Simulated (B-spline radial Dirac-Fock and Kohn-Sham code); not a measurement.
The computed values come from a radial B-spline solver: relaxed Dirac-Fock hole states (ΔSCF) with Breit and QED corrections and a finite nucleus. Correlation energy is missing from these numbers.

Question: Identify the element and charge state from the binding energies below (tabulated ground configuration; the least bound level is included).

| level | binding energy (eV) |
| --- | --- |
| K | 167850.4 |
| L2 | 37835.0 |
| L3 | 30276.8 |
| M1 | 14712.3 |
| M2 | 14304.0 |
| M3 | 12333.9 |
| M4,5 | 11603.3 |

Answer: Db⁸²⁺: Z = 105 with 23 electrons, [Ar] 3d5. The hydrogen-like estimate √(E/Ry) = 111.1 for the K level lies 6.1 above Z (screening lowers it, relativity raises it); the outermost level, at 11603.3 eV, fixes the charge.
